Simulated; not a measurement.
Question: These are the eigenvalues of the occupied orbitals of an atom or ion with whole-number occupations (eV). All-electron calculation, Dirac Kohn-Sham, PBE, spin-unpolarised, spherical densities, point nucleus. Program: a radial shooting solver on a logarithmic mesh with Libxc functionals.

1s1/2: -154929.3
2s1/2: -31134.15
2p1/2: -30135.48
2p3/2: -23288.18
3s1/2: -8910.965
3p1/2: -8464.014
3p3/2: -6835.192
3d3/2: -6173.788
3d5/2: -5868.974
4s1/2: -3155.177
4p1/2: -2948.369
4p3/2: -2492.360
4d3/2: -2178.685
4d5/2: -2098.462
4f5/2: -1687.528
4f7/2: -1664.328
5s1/2: -1455.243
5p1/2: -1364.197
5p3/2: -1218.373
5d3/2: -1081.579
5d5/2: -1056.027

Which element is it, and in what charge state? The configuration may be excited. Open shells, if any, are shared by 2j + 1.

Answer: Z = 103, lawrencium, charge +34: Lr34+ in [Xe] 4f14 5d1. The list shows which subshells hold electrons but not how many an open one holds; the 1s level, -5693.5 hartree, gives Z - s = 106.7 by -(Z - s)^2/2, which with screening and relativity narrows Z to a few neighbours, and the depths of the outer levels then fix element, charge and occupations together.

Timing: the calculation behind this took 0.15 s on one thread (processor not recorded).
